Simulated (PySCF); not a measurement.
Record of a relaxation.

Species: C₇H₁₁F₃O.
Atom-mapped SMILES: `[F:1][CH2:2][C@@H:3]1[CH2:4][O:5][CH2:6][C@H:7]([CH:8]([F:9])[F:10])[CH2:11]1` (hydrogens: H12, H13 on C2; H14 on C3; H15, H16 on C4; H17, H18 on C6; H19 on C7; H20 on C8; H21, H22 on C11)

Computed by this run: PySCF, PBE0-D3(BJ)/def2-SVP geometry optimisation, gas phase; density fitting, grid level 1; the optimiser is geomeTRIC in internal coordinates, started from a GFN2-xTB structure with every atom displaced at random (about 0.01 Å). 4 of its 8 geometries are shown. The frame can shift and turn from step to step; on so coarse a grid that alone can change the energy by a few meV, and forces under 0.02 eV/Å are noise.

Step 0: E = -17604.6304 eV, largest atomic force 2.724 eV/Å
```
atom  x, y, z in Å  |  force x, y, z in eV/Å
F1      2.721    1.619    1.114   -0.220   0.535   0.390
C2      2.558    0.598    0.223   -0.303  -0.082   0.258
C3      1.222   -0.121    0.457    1.132   0.342  -0.008
C4      1.145   -1.336   -0.459   -2.636   0.370   0.578
O5     -0.107   -2.020   -0.261    0.605   0.531  -0.140
C6     -1.220   -1.193   -0.532    0.825  -0.132   0.655
C7     -1.240    0.030    0.394   -0.765   0.287  -0.678
C8     -2.435    0.921    0.074   -0.919  -0.264   0.862
F9     -3.615    0.261    0.317    0.506  -0.069  -0.049
F10    -2.468    1.278   -1.217    0.295   0.110  -0.495
C11     0.044    0.814    0.239    0.202  -0.769  -0.472
H12     3.424   -0.061    0.392   -0.076  -0.315  -0.381
H13     2.581    1.046   -0.789    0.103  -0.267  -0.039
H14     1.202   -0.461    1.512    0.084  -0.089  -0.171
H15     1.188   -1.025   -1.505    0.305   0.156  -0.508
H16     1.895   -2.056   -0.242    1.069  -0.838   0.187
H17    -2.095   -1.812   -0.375   -0.501  -0.231   0.023
H18    -1.199   -0.859   -1.572   -0.071   0.162  -0.460
H19    -1.356   -0.317    1.431   -0.023   0.017   0.089
H20    -2.496    1.846    0.684    0.358  -0.115  -0.045
H21     0.075    1.652    0.923    0.144   0.511   0.377
H22     0.110    1.202   -0.794   -0.114   0.152   0.029
```

Step 2: E = -17604.7953 eV, largest atomic force 0.228 eV/Å
```
atom  x, y, z in Å  |  force x, y, z in eV/Å
F1      2.378    2.243    0.595   -0.011   0.051   0.038
C2      2.343    1.138   -0.218    0.042  -0.041  -0.005
C3      1.300    0.156    0.269   -0.126   0.032  -0.061
C4      1.297   -1.106   -0.592    0.004  -0.009   0.034
O5      0.269   -1.987   -0.236    0.058  -0.031   0.006
C6     -1.008   -1.426   -0.370    0.022   0.095  -0.029
C7     -1.175   -0.231    0.570   -0.160  -0.161  -0.015
C8     -2.565    0.363    0.484   -0.011   0.176  -0.004
F9     -3.507   -0.573    0.748    0.051  -0.105  -0.017
F10    -2.815    0.842   -0.763    0.075  -0.083  -0.003
C11    -0.092    0.796    0.282    0.119   0.096  -0.030
H12     3.349    0.682   -0.231   -0.011  -0.016   0.026
H13     2.105    1.472   -1.244    0.006  -0.001  -0.002
H14     1.564   -0.142    1.299   -0.009  -0.001   0.018
H15     1.212   -0.824   -1.665   -0.033  -0.004   0.012
H16     2.242   -1.660   -0.468   -0.049   0.030  -0.035
H17    -1.740   -2.211   -0.143    0.015  -0.030   0.029
H18    -1.179   -1.093   -1.415   -0.022  -0.008   0.010
H19    -1.059   -0.605    1.603   -0.017   0.009  -0.016
H20    -2.718    1.198    1.190    0.077   0.018   0.045
H21    -0.111    1.620    1.013   -0.009  -0.006  -0.007
H22    -0.286    1.248   -0.708   -0.014  -0.013   0.004
```

Step 5: E = -17604.8073 eV, largest atomic force 0.098 eV/Å
```
atom  x, y, z in Å  |  force x, y, z in eV/Å
F1      2.321    2.277    0.681    0.001  -0.016  -0.018
C2      2.345    1.182   -0.150   -0.022   0.030   0.013
C3      1.279    0.190    0.261    0.073   0.004   0.034
C4      1.305   -1.052   -0.623    0.009  -0.005  -0.025
O5      0.324   -1.977   -0.251   -0.031   0.011   0.005
C6     -0.977   -1.466   -0.360    0.004  -0.033  -0.006
C7     -1.171   -0.256    0.552    0.063   0.075   0.002
C8     -2.566    0.312    0.454   -0.005  -0.046   0.018
F9     -3.484   -0.638    0.755    0.003   0.020  -0.003
F10    -2.824    0.735   -0.808   -0.011   0.013  -0.012
C11    -0.115    0.804    0.248   -0.073  -0.025   0.035
H12     3.348    0.724   -0.096    0.003   0.012  -0.002
H13     2.177    1.533   -1.185    0.002  -0.011   0.005
H14     1.511   -0.133    1.293   -0.020  -0.023  -0.013
H15     1.168   -0.751   -1.686   -0.002  -0.006   0.006
H16     2.273   -1.571   -0.547    0.011   0.005  -0.004
H17    -1.667   -2.275   -0.083    0.010   0.002  -0.008
H18    -1.196   -1.174   -1.407   -0.002   0.001   0.003
H19    -1.044   -0.597    1.594   -0.013  -0.009   0.007
H20    -2.720    1.168    1.136   -0.011  -0.005  -0.010
H21    -0.166    1.634    0.971    0.006   0.006  -0.012
H22    -0.318    1.235   -0.749    0.005  -0.002  -0.015
```

Step 7: E = -17604.8076 eV, largest atomic force under 0.02 eV/Å
```
atom  x, y, z in Å  |  force x, y, z in eV/Å
F1      2.281    2.305    0.702   -0.001   0.001  -0.002
C2      2.334    1.211   -0.126   -0.002   0.006  -0.004
C3      1.279    0.201    0.269   -0.010  -0.003   0.004
C4      1.318   -1.032   -0.629    0.004  -0.002  -0.005
O5      0.351   -1.971   -0.255   -0.004   0.003  -0.001
C6     -0.957   -1.479   -0.360    0.004  -0.001  -0.004
C7     -1.168   -0.268    0.549   -0.005  -0.001   0.004
C8     -2.571    0.282    0.439    0.003   0.001   0.005
F9     -3.479   -0.677    0.738    0.000  -0.003  -0.003
F10    -2.826    0.697   -0.827    0.001   0.000  -0.005
C11    -0.123    0.802    0.248   -0.002  -0.004   0.003
H12     3.344    0.771   -0.061   -0.001   0.002   0.003
H13     2.174    1.556   -1.164    0.001  -0.002   0.001
H14     1.501   -0.136    1.297    0.007   0.004   0.000
H15     1.168   -0.724   -1.687    0.006  -0.001   0.001
H16     2.294   -1.538   -0.565   -0.007   0.002   0.004
H17    -1.634   -2.297   -0.079    0.002  -0.002  -0.001
H18    -1.185   -1.193   -1.407    0.002   0.001   0.001
H19    -1.048   -0.605    1.593    0.001  -0.002  -0.002
H20    -2.742    1.140    1.114    0.001  -0.002   0.002
H21    -0.186    1.635    0.965    0.000   0.000  -0.001
H22    -0.323    1.224   -0.754    0.000   0.003   0.000
```

Q: Summarise the path.

A: The energy falls by 0.1772 eV from step 0 to step 7; nine tenths of that is first reached at step 2. It never rises by more than 0.2 meV. The largest force goes from 2.724 to under 0.02 eV/Å. Among the bonds C4–O5 changes most, from 1.440 to 1.399 Å; the atoms move by 0.054 Å rms after alignment.

What follows is the cost of the whole optimisation. The run took 2.2 min wall, 5.4 min CPU on an Intel Xeon at 2.80 GHz with 2 threads, shared host, and the process peaked at 1.3 GiB of memory.
